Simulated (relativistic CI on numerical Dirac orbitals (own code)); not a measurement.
Sensitivity of the levels of Fm87+ to α and to the nuclear radius

Method of calculation: Dirac-Coulomb-Breit CI, orbitals from a KLI potential per configuration, derivatives by finite differences, unscaled Slater integrals, QED left out (own radial code, finite nucleus).

CI space (outside the closed core [Ne]): 3s2 3p, 3s2 3d, 3s 3p2, 3p3, 3s 3p 3d, 3p 3d2, 3s 3d2, 3p2 3d. Levels of other configurations are missing.

With x = (α/α₀)² − 1 an excitation energy changes as ω = ω₀ + qx; K = 2q/ω₀ is the relative enhancement. Terms are leading LS components, so labels can repeat. The field-shift factor is F = δν/δ⟨r²⟩ for the transition from the lowest level.

Lowest level 3s2 3p 2P°_1/2.

| Level | ω₀ (cm⁻¹) | q (cm⁻¹) | F (GHz/fm²) |
| --- | --- | --- | --- |
| 3s 3p2 4P_1/2 | 2379719 | 969900 | -91500 |
| 3s2 3p 2P°_3/2 | 13104685 | 1.993e+07 | -16900 |
| 3s 3p2 4P_3/2 | 15082486 | 2.079e+07 | -105000 |
| 3s 3p2 2D_5/2 | 15312863 | 2.081e+07 | -107000 |
| 3s2 3d 2D_3/2 | 15457324 | 2.054e+07 | -71200 |
| 3s 3p2 2P_1/2 | 15680973 | 2.086e+07 | -108000 |
| 3s2 3d 2D_3/2 | 16024316 | 2.054e+07 | -55200 |
| 3s 3p 3d 4F°_3/2 | 17575356 | 2.102e+07 | -111000 |
| 3s 3p 3d 2F°_5/2 | 17818353 | 2.103e+07 | -107000 |
| 3p3 2P°_3/2 | 17883301 | 2.149e+07 | -160000 |
| 3s 3p 3d 4D°_1/2 | 18172022 | 2.116e+07 | -107000 |
| 3s 3p 3d 2P°_3/2 | 18370071 | 2.147e+07 | -139000 |
| 3s2 3d 2D_5/2 | 18431063 | 2.298e+07 | -16800 |

At this charge energies of transitions that change n are usually good to better than 1 %, and those within a shell (Δn = 0) to a few per cent.

(1) Which transition from the lowest level has the largest |K|?

Results:

(1) 3s2 3p 2P°_3/2 at 13104685 cm⁻¹, K = 3.04.
